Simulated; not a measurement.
Two members of one family (Series AuX(NCMe)), computed with an electronic-structure code in the gas phase; def2 core potentials for Au, no spin–orbit coupling. The two geometries come from different levels. Binding counts from free atoms in the multiplicity of their measured ground term, without zero-point energy. Names give formal oxidation states. A dash marks a value that wasn't run or was left out as unsound. The structures are stationary points that may keep the symmetry of their start. Remarks come from the PBE and PBE0 runs and from stability tests at other levels; not every state was tested. HOMO above LUMO (over both spins in singlets and doublets, within one spin in higher multiplets; at PBE or PBE0), or a gap under 0.15 eV within one spin, warns that the state may not be the lowest or that an electron is smeared out.

First: Au(NCMe)Br (singlet, charge 0, PBE-D4/def2-SVP geometry).

Cartesian coordinates in Å:
```
Au 0.864 0.623 -2.579
N 0.256 0.180 -0.743
C -0.109 -0.080 0.337
C -0.560 -0.405 1.675
H 0.246 -0.916 2.239
H -1.443 -1.074 1.632
H -0.842 0.520 2.220
Br 1.589 1.152 -4.780
```

```tsv
level	HOMO (eV)	LUMO (eV)	gap (eV)	vertical IE (eV)	vertical triplet (eV)	binding per atom (eV)
revPBE-D4/def2-TZVP	-5.54	-1.94	3.60	–	–	3.90
r2SCAN-D4/def2-TZVP	-5.82	-1.83	3.99	8.75	4.84	3.90
PBE0-D4/def2-TZVP	-6.68	-1.10	5.58	8.77	5.06	3.90
HSE06-D4/def2-TZVP	-6.29	-1.47	4.82	–	–	3.90
LC-ωPBE/def2-TZVP	-9.17	1.08	10.26	–	–	3.86
```

Metal–donor distances: 1 × N 1.98 Å, 1 × Br 2.38 Å. Remarks: gap within one spin near zero at PBE or PBE0 (+1 doublet), gap within one spin near zero at PBE or PBE0 (triplet).

Second: Au(NCMe)H (singlet, charge 0, B3LYP-D4/def2-SVP geometry).

```tsv
atom	x (Å)	y (Å)	z (Å)
Au1	2.424	-1.731	-0.195
N2	0.698	-0.502	-0.063
C3	-0.239	0.169	0.015
C4	-1.419	1.013	0.114
H5	-1.146	1.991	0.540
H6	-2.168	0.536	0.764
H7	-1.857	1.166	-0.884
H8	3.706	-2.642	-0.291
```

Task: What does the change do? Estimate second minus first.

Result: 
```csv
level,Δ HOMO (eV),Δ LUMO (eV),Δ gap (eV),Δ vertical IE (eV),Δ vertical triplet (eV),Δ binding per atom (eV)
revPBE-D4/def2-TZVP,0.15,0.45,0.30,–,–,-0.02
r2SCAN-D4/def2-TZVP,0.16,0.50,0.34,0.04,0.05,-0.02
PBE0-D4/def2-TZVP,0.28,0.51,0.24,-0.11,-0.20,-0.03
HSE06-D4/def2-TZVP,0.28,0.51,0.23,–,–,-0.03
LC-ωPBE/def2-TZVP,0.36,0.49,0.13,–,–,-0.02
```

Metal–donor distances: 1 × N 2.12 Å, 1 × H 1.58 Å.

Time and hardware: 20 timed runs behind this (inputs of 8 atoms) took 1.4 s to 2.2 min of wall time each (median 4.1 s), on 4 threads of Arm Neoverse V1 or Arm Neoverse V2. Among them: revPBE-D4/def2-TZVP single point (2 runs), 1.4 to 1.9 s each; LC-wPBE/def2-TZVP single point (2 runs), 1.8 to 2.5 s each; PBE-D4/def2-SVP relaxation, 4.1 s; B3LYP-D4/def2-SVP relaxation, 11 s; r2SCAN-D4/def2-TZVP single point (6 runs), 2.7 s to 2.2 min each; PBE0-D4/def2-TZVP single point (6 runs), 2.7 to 50 s each. Launch command: `dft run in.yaml --threads 4 --pin off --events-out ev --progress --plain --max-ram 3916MiB`. This isn't a like-for-like benchmark. The hosts were shared, so the times are rough. The program was a development build.
